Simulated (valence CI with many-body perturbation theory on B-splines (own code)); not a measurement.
# Hyperfine factors and g values of Fm18+

Computed by relativistic CI+MBPT: four valence electrons over a frozen Dirac-Fock core [Xe] 4f14 5d10, radial functions for each j: 7 s, 7 p, 7 d, 7 f, 4 g, 2 h, with the one-electron correlation potential Σ1 (screened to all orders), the two-electron term Σ2, the three-electron term Σ3, Breit, model QED; selected single and double excitations, second order for the rest, scaled by the run's own slope (own B-spline code, finite nucleus).

No measured levels were compared; by estimate terms of the open shell hold to a few per cent of their energy, and close levels can change places; configurations with another count of f electrons can be misplaced by thousands of cm⁻¹.

A/g_I is the dipole constant over the nuclear g factor μ/I (μ in nuclear magnetons, uniformly magnetised nucleus), B/Q the quadrupole constant per barn. Both hold the static response of the core; the bare values leave it out. Large factors of s and p1/2 electrons are usually good to 5 to 10 %; those of open d and f shells near neutrality can be off by tens of per cent, and small factors of p3/2, d and f electrons come from cancelling terms and can be off by a factor of two or in sign, in half-filled shells by more. B is blank for J = 1/2, where it vanishes, and for nearly pure S terms. Energies count from the lowest level. Levels with J = 0 are left out.

Levels are named by their leading jj configuration (3d3/2^4 stands for four electrons in 3d with j = 3/2), which in mixed levels can hold well under half, so a name can repeat and another be missing. Letters in brackets count levels of one name in rising energy.

| Level | E (cm⁻¹) | g | A/g_I (MHz) | A/g_I bare | B/Q (MHz/b) | B/Q bare |
| --- | --- | --- | --- | --- | --- | --- |
| (5f5/2^2 6s^2) J=4 | 0.0 | 0.835 | 2010 | 2180 | 3340 | 2540 |
| (5f5/2^2 6s^2) J=2 | 9526 | 0.750 | 1380 | 1220 | -1730 | -1240 |
| (5f5/2 5f7/2 6s^2) J=5 | 23542 | 1.032 | 1530 | 1880 | 4060 | 2880 |
| (5f5/2 5f7/2 6s^2) J=4 | 29081 | 1.072 | 2000 | 2410 | 555 | 338 |
| (5f5/2 5f7/2 6s^2) J=3 | 29646 | 1.081 | 1480 | 1840 | -1210 | -963 |
| (5f5/2 5f7/2 6s^2) J=6 | 40150 | 1.125 | 1370 | 1930 | 5760 | 3990 |
| (5f5/2 5f7/2 6s^2) J=2 | 45688 | 1.133 | 636 | 1030 | -1730 | -1320 |
| (5f5/2 5f7/2 6s^2) J=1 | 53590 | 1.500 | 634 | 1210 | 1360 | 965 |
| (5f5/2 6s^2 6p1/2) J=3 | 55788 | 0.829 | 39200 | 37400 | 2310 | 1500 |
| (5f7/2^2 6s^2) J=4 | 55912 | 1.140 | 1510 | 1890 | -272 | -156 |
| (5f7/2^2 6s^2) J=6 | 60826 | 1.039 | 1510 | 1680 | 7740 | 5600 |
| (5f5/2 6s^2 6p1/2) J=2 | 65262 | 0.980 | -27200 | -25100 | 325 | -35.6 |
| (5f7/2^2 6s^2) J=2 | 75840 | 1.170 | -4990 | -3960 | -2380 | -1760 |
| (5f7/2 6s^2 6p1/2) J=3 | 86171 | 1.190 | -26400 | -24400 | 1600 | 523 |
| (5f7/2 6s^2 6p1/2) J=4 | 91240 | 1.086 | 28500 | 27300 | 414 | -695 |
| (5f5/2^3 6s) J=4 | 180100 | 0.643 | -61100 | -57900 | 752 | 640 |
| (5f5/2^3 6s) J=5 | 188360 | 0.928 | 36500 | 34600 | 662 | 512 |
| (5f5/2^3 6s) J=1 | 199320 | 0.270 | -157000 | -150000 | -180 | -173 |
| (5f5/2^3 6s) J=2 [a] | 202490 | 1.193 | 120000 | 114000 | 414 | 231 |
| (5f5/2^2 5f7/2 6s) J=6 [a] | 203440 | 1.071 | 35600 | 34000 | 1330 | 868 |
| (5f5/2^3 6s) J=2 [b] | 209370 | 0.506 | -89400 | -85000 | -99.4 | -82.3 |
| (5f5/2^2 5f7/2 6s) J=5 [a] | 210430 | 0.998 | 4970 | 5180 | 42.3 | -35.2 |
| (5f5/2^3 6s) J=3 | 213850 | 1.109 | 72200 | 68500 | 1290 | 910 |
| (5f5/2^2 5f7/2 6s) J=7 [a] | 215490 | 1.151 | 37700 | 36300 | 2350 | 1500 |
| (5f5/2^2 5f7/2 6s) J=2 [a] | 215690 | 1.471 | 91900 | 88000 | -1160 | -949 |
| (5f5/2^2 5f7/2 6s) J=4 [a] | 216100 | 1.001 | -21000 | -19200 | -1700 | -1330 |
| (5f5/2^2 5f7/2 6s) J=3 [a] | 217540 | 1.047 | 23600 | 22700 | -2590 | -1970 |
| (5f5/2^2 5f7/2 6s) J=5 [b] | 221130 | 1.051 | 37700 | 36000 | -707 | -535 |
| (5f5/2^2 6s 6p1/2) J=4 [a] | 224130 | 0.940 | 6120 | 6150 | 1200 | 836 |
| (5f5/2^2 6s 6p1/2) J=4 [b] | 225440 | 0.986 | 14400 | 14000 | 2480 | 1770 |
| (5f5/2 5f7/2^2 6s) J=8 [a] | 225560 | 1.198 | 41000 | 39600 | 3550 | 2260 |
| (5f5/2^2 5f7/2 6s) J=1 [a] | 226630 | 1.014 | -108000 | -101000 | -918 | -656 |
| (5f5/2^2 5f7/2 6s) J=6 [b] | 226940 | 0.961 | -23900 | -22100 | 3310 | 2330 |
| (5f5/2^2 5f7/2 6s) J=2 [b] | 228180 | 1.161 | 29900 | 28900 | -496 | -363 |
| (5f5/2^2 5f7/2 6s) J=4 [b] | 228770 | 1.039 | 34300 | 32800 | -102 | -53.3 |
| (5f5/2^2 5f7/2 6s) J=3 [b] | 230540 | 0.974 | 4760 | 4770 | -808 | -617 |
| (5f5/2 5f7/2^2 6s) J=5 [a] | 233480 | 1.206 | 37700 | 36300 | 1630 | 949 |

The calculation behind this took 7.6 min of wall time on one thread of Intel Xeon at 2.3 GHz. The host was shared with other jobs.
